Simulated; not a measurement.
Species: Mn3+. Configuration: [Ar] 3d4. All-electron calculation, non-relativistic Kohn-Sham, LDA (Slater exchange, Perdew-Wang correlation), spin-polarised, spherical densities, point nucleus; open shells are filled with parallel spins first. Program: a radial shooting solver on a logarithmic mesh with Libxc functionals.

Normalised radial functions P(r) = r R(r), r in bohr:

```
   r/bohr * 2p down, o 3p down, + 3d up (the largest magnitude, 1.95, reaches the edge; | marks zero, & curves that meet)
 0.008437                             &
  0.01249                             &*
  0.01848                             +o*
  0.02735                             +o *
  0.04047                             + o   *
  0.05942                             +   o      *
  0.08794                             |+    o           *
   0.1301                             | +     o               *
   0.1926                             |   +  o                   *
    0.285                             | o    +               *
   0.4218                      o      |         +  *
   0.6243              o              |   *        +
   0.9166              o              |*           +
    1.356                     o       *        +
    2.007                          o  *    +
    2.971                             &+
    4.397                             &
    6.507                             &
```

2p down: eigenvalue -663.31 eV, 0 radial nodes, <r> = 0.248 bohr, 90 % of the charge inside 0.407 bohr. 3p down: eigenvalue -87.091 eV, 1 radial node at r = 0.314 bohr, <r> = 0.897 bohr, 90 % of the charge inside 1.38 bohr. 3d up: eigenvalue -43.282 eV, 0 radial nodes, <r> = 1.03 bohr, 90 % of the charge inside 1.71 bohr.

The run behind this took 0.12 s of wall time on one thread (processor not recorded).
